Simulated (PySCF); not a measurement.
Substituent effects on chemical shifts

Parent skeleton `[N:1]#[C:2][SiH2:3][CH2:4][CH:5]([Cl:6])[Cl:7]`; one hydrogen on atom 3 is replaced by X. Hydrogens on one atom are averaged.

Theoretical values (PySCF): coordinates at the GFN2-xTB level, GIAO PBE0/pcSseg-1 shieldings. No solvent, one conformer, non-relativistic, fast rotation and ring inversion assumed for equivalent nuclei.

References, each an isolated molecule treated in the same way: 15N vs NH3; 13C and 29Si and 1H against TMS; HCl for 35Cl.

Parent (X = H): N1 369.0, C2 122.1, Si3 -70.2, C4 31.7, C5 86.1, Cl6 309.6, Cl7 309.6, H(Si3) 4.49, H(C4) 1.94 ppm. Effects are Δδ = δ(X) − δ(H), positive for deshielding.

Q: Give Δδ (ppm) for X = CH3, NHSiH3, CN, isopropenyl, C2H5, CH2SiH3, cPr.

A: 
| X | SMILES | N1 | C2 | Si3 | C4 | C5 | Cl6 | Cl7 | H(Si3) | H(C4) |
| --- | --- | --- | --- | --- | --- | --- | --- | --- | --- | --- |
| CH3 | C[Si@H](C#N)CC(Cl)Cl | -4.9 | +3.1 | +21.9 | +4.3 | -0.5 | -20.4 | +26.2 | +0.20 | +0.16 |
| NHSiH3 | N#C[Si@H](CC(Cl)Cl)N[SiH3] | -7.4 | +2.3 | +25.3 | +4.4 | -1.3 | +20.2 | -11.6 | +0.63 | -0.01 |
| CN | N#C[SiH](C#N)CC(Cl)Cl | +2.6 | -2.3 | -9.9 | +3.8 | -1.2 | +7.8 | +7.8 | +0.36 | +0.37 |
| isopropenyl | C=C(C)[Si@@H](C#N)CC(Cl)Cl | -3.5 | +2.1 | +20.8 | +1.0 | -0.4 | -10.8 | +20.8 | +0.39 | +0.07 |
| C2H5 | CC[Si@@H](C#N)CC(Cl)Cl | -4.2 | +2.4 | +29.7 | +1.8 | -0.2 | -16.3 | +17.8 | +0.10 | -0.07 |
| CH2SiH3 | N#C[Si@H](C[SiH3])CC(Cl)Cl | -1.1 | +2.3 | +28.8 | +2.8 | +0.4 | -15.8 | +22.1 | +0.04 | -0.09 |
| cPr | N#C[Si@H](CC(Cl)Cl)C1CC1 | -5.8 | +2.5 | +37.2 | +3.3 | -0.5 | -18.1 | +15.2 | -0.46 | +0.06 |

Q: Which position responds most, and to which substituents?

A: Si3: from -9.9 ppm with CN to +37.2 ppm with cPr.

Experimental scales use liquid or dissolved standards, which lie at an offset from isolated NH3 (liquid NH3: subtract about 20 ppm). Unscaled 15N shifts of sp2 nitrogen come out 20 to 40 ppm too high even then.

Timing: 8 timed runs behind this (PBE0/pcSseg-1 NMR shielding; inputs of 12 to 19 atoms) took 50 s to 1.9 min of wall time each (median 95 s), on one thread of Arm Neoverse N1. The hosts were shared, so the times are rough.
